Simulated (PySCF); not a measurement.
Cartesian coordinates in Å; atom numbers follow the order of the lines, from 1:
```xyz
20

Cu    0.0290   -0.0187   -1.6592
C     0.0127    0.0093    0.2544
N     0.6790    0.8437    1.0866
C     1.5690    1.8879    0.6304
C     0.3981    0.5671    2.4066
C    -0.4746   -0.4755    2.4037
N    -0.6929   -0.7969    1.0822
C    -1.5585   -1.8593    0.6203
H     1.2216    2.8717    0.9768
H     2.5915    1.7126    0.9948
H     1.5725    1.8731   -0.4670
H     0.8330    1.1262    3.2307
H    -0.9478   -1.0065    3.2254
H    -1.5351   -1.8611   -0.4772
H    -1.2072   -2.8335    0.9898
H    -2.5912   -1.6915    0.9580
C     0.0024   -0.0701   -3.6171
F    -1.0838   -0.7208   -4.1331
F     1.0693   -0.6992   -4.1886
F    -0.0245    1.1557   -4.2184
```

Geometry: PBE0-D3(BJ)/def2-SVP; GIAO shifts from PySCF 2.14.0 with density-fitted response routines, gas phase, non-relativistic, averaged over equivalent atoms.

At PBE/pcSseg-1 (pcSseg-2 on Cu) (300 basis functions, 2.9 min wall time on 1 thread of an Arm Neoverse V1, shared host):
| atoms | δ (ppm) |
| --- | --- |
| C2 | 180.0 |
| C17 | 155.4 |
| C5/C6 | 122.8 |
| C4/C8 | 38.9 |
| N3/N7 | 210.4 |
| H12/H13 | 6.68 |
| H9/H10/H11/H14/H15/H16 | 3.87 |
| F18/F19/F20 | -59.9 |

Chemical shifts δ = σref − σ; ¹³C (σref 180.03), ¹H (σref 31.20) against TMS; ¹⁵N (σref 265.06) vs NH3; CFCl3 for ¹⁹F (σref 144.73), all at this level.

Question: Estimate the result of repeating the calculation with B3LYP/pcSseg-1 (pcSseg-2 on Cu).

Answer: 
| atoms | δ at B3LYP/pcSseg-1 (pcSseg-2 on Cu) | change |
| --- | --- | --- |
| C2 | 191.5 | +11.5 |
| C17 | 154.4 | -1.0 |
| C5/C6 | 126.4 | +3.6 |
| C4/C8 | 38.9 | +0.0 |
| N3/N7 | 213.3 | +2.9 |
| H12/H13 | 6.79 | +0.11 |
| H9/H10/H11/H14/H15/H16 | 3.86 | -0.01 |
| F18/F19/F20 | -51.3 | +8.6 |

δ = σ(ref) − σ, references computed at the same level: ¹³C (179.24 ppm) and ¹H (31.38 ppm) vs TMS; NH3 for ¹⁵N (263.54 ppm); ¹⁹F (171.94 ppm) against CFCl3.

The largest change is at C2 (carbon bonded to Cu, 2 N). Cost: 300 basis functions, 98 s wall time on 1 thread of an Arm Neoverse V1, shared host. The order of the carbon signals is the same at both levels.

Unscaled 19F shifts against computed CFCl3 carry errors that often reach 10 to 50 ppm. Experimental scales use liquid or dissolved standards, which lie at an offset from isolated NH3 (liquid NH3: subtract about 20 ppm). Unscaled 15N shifts of sp2 nitrogen come out 20 to 40 ppm too high even then.
